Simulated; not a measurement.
Reaction (ligand exchange at a Ge–C bond): `[CH3][GeH]([CH3])[SH]` + HCl → `[CH3][GeH]([SH])[Cl]` + CH₄

Gas-phase electronic energies from the program, PBE0-D4/def2-TZVP geometries. CBS: MP2 limit from def2 TZ/QZ plus the TZ coupled-cluster correction, frozen cores. This one scheme is used for every species. DFT in def2-TZVPP. HSE06 is defined as in plane-wave codes. For Ge outer-core shells are correlated without core-valence functions, which leaves a few kJ/mol of doubt a bond. Scalar relativity is left out up to krypton. One conformer a species, not always the lowest.

| level | ΔE (kJ/mol) |
| --- | --- |
| HSE06-D4 | -99.9 |
| ωB97M-V | -99.6 |
| revPBE | -101.3 |
| r2SCANh | -103.5 |
| CCSD/def2-SVP | -99.1 |
| CCSD/def2-TZVPP | -92.6 |
| MP2/def2-QZVPP | -96.8 |
| CCSD/CBS(def2) | -95.1 |

Q: What does CCSD(T)/CBS give? (An estimate is asked.)

A: Computed: -94.8 kJ/mol. The listed levels differ from it by -5.1, -4.8, -6.5, -8.7, -4.3, 2.2, -2.0, -0.3 kJ/mol.

Q: What do rigid-rotor, harmonic-oscillator terms from PBE0-D4/def2-TZVP frequencies (298.15 K, 1 bar) make of the CCSD(T)/CBS value? (Best estimate.)

A: the program gave: ΔZPE = +8.0 kJ/mol, ΔH = -87.6 kJ/mol, ΔS = -9 J/(mol·K), ΔG = -84.8 kJ/mol.

Largest T1 diagnostic among the species: 0.010.

At CCSD(T), def2-SVP lies −3.9 kJ/mol from the extrapolated value and def2-TZVPP +2.5 kJ/mol. In def2-TZVPP, CCSD(T) changes the Hartree–Fock value by +18.7 kJ/mol (the triples alone add +0.3 kJ/mol) and MP2 changes it by +15.7 kJ/mol.

CCSD(T)/CBS has its own doubt, a few kJ/mol and more with outer-core shells, so smaller differences from it don't rank the levels.

Wall times of runs on species here (2 to 12 atoms): PBE0-D4/def2-TZVPP single point (4 runs), 0.2 to 4.9 s each on 2 to 4 threads; PBE0-D4/def2-TZVP vibrational analysis (4 runs), 1.5 s to 1.7 min each on 2 to 4 threads, plus one NVIDIA H100 GPU for one of the runs. They ran on AMD EPYC 7R13 or Intel Xeon 6975P-C (where recorded). Some hosts and some GPUs were shared, so the times are rough. The program was a development build.
